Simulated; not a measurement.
H6InN (SMILES N.[InH3]) moved off its minimum; all values from the program, cores frozen in correlated methods. Elements past Kr take the def2 small-core potentials, without spin–orbit coupling.
(charge 0, multiplicity 1)
```xyz
8

In    -0.3728    -0.2704     0.1715
H      0.5960    -0.7547     1.5916
H     -0.6450     1.5557     0.2968
H     -1.2188    -1.0073    -1.0041
N      1.6598     0.2727    -1.1758
H      1.3771     0.7767    -2.2443
H      2.0922    -0.7942    -1.3292
H      2.4198     0.6614    -0.8244
```

Forces at B3LYP/def2-TZVPP (eV/Å):

```tsv
atom	Fx	Fy	Fz
In1	1.248	2.174	1.448
H2	-0.408	-0.170	-0.497
H3	-0.117	-0.804	0.015
H4	-0.667	-0.880	-0.900
N5	-3.877	-4.736	-6.023
H6	1.476	-2.188	4.170
H7	-1.748	3.485	-0.228
H8	4.093	3.119	2.013
```

Task: Give the forces (eV/Å), the total energy and the dipole at CCSD(T)/def2-TZVPPD.

Result: 
| atom | Fx | Fy | Fz |
|---|---|---|---|
| In1 | 1.387 | 2.309 | 1.488 |
| H2 | -0.263 | -0.274 | -0.289 |
| H3 | -0.151 | -0.611 | 0.022 |
| H4 | -0.878 | -1.092 | -1.191 |
| N5 | -4.098 | -4.743 | -5.930 |
| H6 | 1.494 | -2.198 | 4.139 |
| H7 | -1.710 | 3.454 | -0.261 |
| H8 | 4.220 | 3.155 | 2.022 |
Energy -247.4754 hartree, dipole 4.21 D.
